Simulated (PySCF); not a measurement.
A survey of 29Si NMR shifts

Calculated, not measured (PySCF 2.14.0 with density-fitted response routines): geometry: GFN2-xTB, σ from GIAO-PBE0/pcSseg-1. Fast rotation and ring inversion assumed for equivalent nuclei, in vacuum, no relativistic terms, a single conformation.

Shieldings were converted by a linear fit to measured shifts: 29Si (scatter 8.9 ppm rms, 25.8 ppm with the 6 outliers that the fit left out vs TMS, solution or neat liquid). A few per cent of atoms miss by over 2 rms, more outside the fitted compound classes.

Task: Give the 29Si shifts of `CC[C@@H]1C[C@@H](OC)[Si@@H]1N`, `C=CC[Si]1(C(=C)F)[SiH2]O[SiH2]1`, `C[Si@H]1CCCN1`, `CO[C@@H](F)[SiH2][SiH2]C(C)C`, `C=C[Si@@H](Cl)n1cccn1`, `CSC1=CC=C[SiH2]1`, `CO[C@@H](C)[Si@H](Cl)OC(C)=O`.

Result: 
| compound | environment | δ (ppm) |
| --- | --- | --- |
| CC[C@@H]1C[C@@H](OC)[Si@@H]1N | silicon bonded to 2 C, N, H, in a 4-membered ring | -15.4 |
| [CH2:1]=[CH:2][CH2:3][Si:4]1([C:5](=[CH2:6])[F:7])[SiH2:8][O:9][SiH2:10]1 | Si4: silicon bonded to 2 C, 2 Si, in a 4-membered ring | 15.5 |
| [CH2:1]=[CH:2][CH2:3][Si:4]1([C:5](=[CH2:6])[F:7])[SiH2:8][O:9][SiH2:10]1 | Si8/10: silicon bonded to O, Si, 2 H, in a 4-membered ring (×2) | -2.7 |
| C[Si@H]1CCCN1 | silicon bonded to 2 C, N, H, in a 5-membered ring | -13.1 |
| [CH3:1][O:2][C@@H:3]([F:4])[SiH2:5][SiH2:6][CH:7]([CH3:8])[CH3:9] | Si6: silicon bonded to C, Si, 2 H | -58.8 |
| [CH3:1][O:2][C@@H:3]([F:4])[SiH2:5][SiH2:6][CH:7]([CH3:8])[CH3:9] | Si5: silicon bonded to C, Si, 2 H | -69.7 |
| C=C[Si@@H](Cl)n1cccn1 | silicon bonded to C, Cl, N, H | -20.0 |
| CSC1=CC=C[SiH2]1 | silicon bonded to 2 C, 2 H, in a 5-membered ring | -49.2 |
| CO[C@@H](C)[Si@H](Cl)OC(C)=O | silicon bonded to C, Cl, O, H | -10.3 |

Task: Order these by 29Si shift, lowest first.
A. [SiH3]N1CCCC1
B. C=CCN(C)[SiH3]
C. CC[C@@H]1C[C@@H](OC)[Si@@H]1N

Result: A (-56.3 ppm, silicon bonded to N, 3 H), B (-44.4 ppm, silicon bonded to N, 3 H), C (-15.5 ppm, silicon bonded to 2 C, N, H, in a 4-membered ring).

Run times: 10 timed runs behind this (PBE0/pcSseg-1 NMR shielding; inputs of 15 to 24 atoms) took 16 s to 2.7 min of wall time each (median 68 s), on one thread of various Arm Neoverse and Intel Xeon processors (where recorded). Some hosts were shared with other jobs.
